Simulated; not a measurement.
Input (CAM-B3LYP/def2-TZVPD):

Input:
```yaml
crystal:
  periodic: [false, false, false]
  atoms:
    - {symbol: Sn, position_ang: [0.00000000, 0.00000000, 0.00000000]}
basis:
  gaussian:
    orbitals: def2-TZVPD
hamiltonian:
  xc: {name: CAM-B3LYP}
total_charge: 1
magnetization: {spin_polarized: true, initial_magnetization: 1}
scf: {lower_state_search: full}
```

Output:

```
Functional definition: CAM-B3LYP
integrals: 0.01 GiB planned
396 factors; their error is unknown
integrals: 0.04 GiB planned
105 factors; integrals over basis functions are off by at most 1.1e-4 eV
mean field: 0.16 GiB planned
mean field evaluation 1: about -5822.1890 eV, gradient 5.6e0 eV
mean field evaluation 2: about -5822.2697 eV, gradient 3.9e0 eV
mean field evaluation 4: about -5822.3030 eV, gradient 4.0e-2 eV
mean field evaluation 8: about -5822.3670 eV, gradient 1.3e-3 eV
mean field evaluation 16: about -5812.8034 eV, gradient 1.3e1 eV
mean field evaluation 32: about -5822.3025 eV, gradient 2.6e-1 eV
mean field -5822.36699967 eV, -213.9680406957 hartree, gradient 1.8e-5 eV, S^2 0.752495; 3 other end points of the search recorded, 0 dependent functions left out
reference -5822.36708072 eV, -213.9680436743 hartree; 11, 10 occupied and 45, 46 virtual orbitals, 396 factors
Total energy: -5822.36708072 eV, -213.9680436743 hartree
```
